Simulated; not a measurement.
Problem. Species: Pu2+. Configuration: [Rn] 5f6. Calculated with a radial shooting solver on a logarithmic mesh with Libxc functionals: scalar-relativistic Kohn-Sham, PBE, spin-polarised, spherical densities, point nucleus; open shells are filled with parallel spins first (spin-orbit coupling, left out, can overturn this in heavy ions). Some entries of the table are withheld. Estimate them.

orbital  occ.  eigenvalue (hartree)  <r^2> (bohr^2)
1s down     1             -4498.969       0.0002455
1s up       1             -4498.969       0.0002455
2s up       1             -848.4627        0.003660
2s down     1             -848.4623        0.003660
2p up       3             -698.8538        0.003317
2p down     3             -698.8534        0.003317
3s up       1             -216.0146         0.02345
3s down     1             -215.9937         0.02345
3p up       3             -174.7342         0.02540
3p down     3             -174.7122         0.02540
3d up       5             -140.2763         0.02119
3d down     5             -140.2593         0.02119
4s up       1             -56.04112          0.1077
4s down     1             -56.02751          0.1078
4p up       3             -42.57785          0.1266
4p down     3             -42.56669          0.1266
4d up       5             -29.49367          0.1378
4d down     5             -29.48139          0.1378
4f up       7             -15.77672          0.1354
4f down     7             -15.75675          0.1353
5s up       1             -12.89379          0.4573
5s down     1             -12.82568          0.4551
5p up       3              -8.70321          0.5851
5p down     3              -8.61194          0.5815
5d up       5              -4.41524          0.8114
5d down     5              -4.30068          0.8060
6s up       1              -2.33617           2.228
6s down     1              -2.21540           2.269
6p up       3              -1.34652           3.453
6p down     3              -1.25327           3.587
5f up       6                   (1)           2.312
7s up       0              -0.54697           13.33
7s down     0              -0.51471           13.81
6d up       0              -0.49969           8.633
5f down     0                   (2)           2.608
6d down     0              -0.45278           9.385

Solution. 
(1) 5f up eigenvalue (hartree): -0.59965
(2) 5f down eigenvalue (hartree): -0.48292

Timing: the calculation behind this took 0.21 s of wall time on one thread (processor not recorded).
